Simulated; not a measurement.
Cu(C2H4)(SH) (C2H5CuS). Charge 0, multiplicity 1. Geometry relaxed at PBE0-D4/def2-SVP.

```csv
atom,x (Å),y (Å),z (Å)
Cu1,-0.4864,-0.6941,0.1342
C2,1.1211,0.4145,-0.4940
C3,0.0009,1.2057,-0.4665
H4,1.8281,0.3976,0.3425
H5,1.4538,-0.0716,-1.4174
H6,-0.5984,1.3781,-1.3670
H7,-0.2233,1.8464,0.3931
S8,-1.6538,-2.3675,0.7816
H9,-1.4420,-2.1091,2.0936
```

Task: Estimate the harmonic wavenumbers at RKS PBE0-D4/def2-SVP (unscaled). Is this a minimum?

Result: 81, 102, 210, 314, 355, 430, 457, 557, 805, 945, 948, 994, 1203, 1308, 1431, 1597, 2692, 3144, 3155, 3243, 3261 cm⁻¹. Yes, no mode is imaginary beyond noise. Zero-point energy 162.9 kJ/mol. Run time 63 s (4 threads of Arm Neoverse V1 on a shared host).
